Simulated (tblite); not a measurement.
Species: C3H7N3OSi.
SMILES with atom numbers: `[CH3:1][NH:2][C:3](=[O:4])[Si@@H:5]([NH2:6])[C:7]#[N:8]` (hydrogens: H9, H10, H11 on C1; H12 on N2; H13 on Si5; H14, H15 on N6)

Structure optimised with GFN2-xTB, isolated species.

Problem. What internal coordinates does the optimisation give?

Solution. 
| bond | length (pm) | order |
| --- | --- | --- |
| C1–N2 | 144.5 | single |
| N2–C3 | 134.7 | single |
| C3=O4 | 122.1 | double |
| C3–Si5 | 191.8 | single |
| Si5–N6 | 171.0 | single |
| Si5–C7 | 187.1 | single |
| C7≡N8 | 114.6 | triple |
| C1–H9, C1–H10, C1–H11 | 109.1 | single |
| N2–H12 | 100.8 | single |
| Si5–H13 | 146.8 | single |
| N6–H14, N6–H15 | 100.8 | single |

Bonds in one row agree within 1 pm and their mean is given. Orders are formal, as drawn. A selection of angles:
| angle | degrees |
| --- | --- |
| C1–N2–C3 | 123.2 |
| N2–C3–O4 | 122.7 |
| N2–C3–Si5 | 118.0 |
| O4–C3–Si5 | 119.3 |
| C3–Si5–N6 | 104.4 |
| C3–Si5–C7 | 106.5 |
| N6–Si5–C7 | 108.1 |
| Si5–C7–N8 | 176.6 |
| H12–N2–C1 | 117.4 |
| H12–N2–C3 | 119.2 |
| H14–N6–Si5 | 121.8 |
| H15–N6–Si5 | 117.7 |

Dihedral angles: C1–N2–C3–O4 -2° (synperiplanar); N2–C3–Si5–N6 -133° (anticlinal).

The C–N distances run from 1.146 Å (C7≡N8, drawn triple) to 1.445 Å (C1–N2, drawn single), a spread of 0.299 Å. Of the pairs four or more bonds apart, O4···H9 is among the closest relative to their van der Waals radii: 2.34 Å, 86 % of the sum of Bondi's values. N2 (nitrogen bound to a carbonyl carbon) is planar (angles 123.2°, 119.2° and 117.4°, sum 359.8°, 0.03 Å off the plane of its three neighbours). The 2 C–Si bonds span 1.871 Å (Si5–C7, drawn single) to 1.918 Å (C3–Si5, drawn single), a spread of 0.047 Å. Si5 (SiH silicon) is distorted tetrahedral (angles from 104.4° to 119.6°). N6 (silicon-bound nitrogen) has angles 121.8°, 117.7° and 111.2°, sum 350.7°, 0.21 Å off the plane of its three neighbours.

Point group: C1 (no symmetry element, even within 0.4 Å). Its GFN2-xTB frequencies are all real (lowest 26 cm⁻¹). One conformer, not necessarily the lowest (C1–N2–C3–O4 -2°, N2–C3–Si5–N6 -133°, C3–Si5–N6–H -175° and -32°). 3 starts were optimised and ended at 0.00, 1.55 and 2.29 kcal/mol (GFN2-xTB); the lowest of these is shown.

These are computed values.

Wall time of the runs with 15 atoms in the input: GFN2-xTB harmonic vibrations run, 0.82 s; GFN2-xTB geometry optimisation, 2.8 s. They ran on one thread of Arm Neoverse N1. The times give a sense of scale, and aren't a controlled comparison. The hosts were shared, so the times are rough.
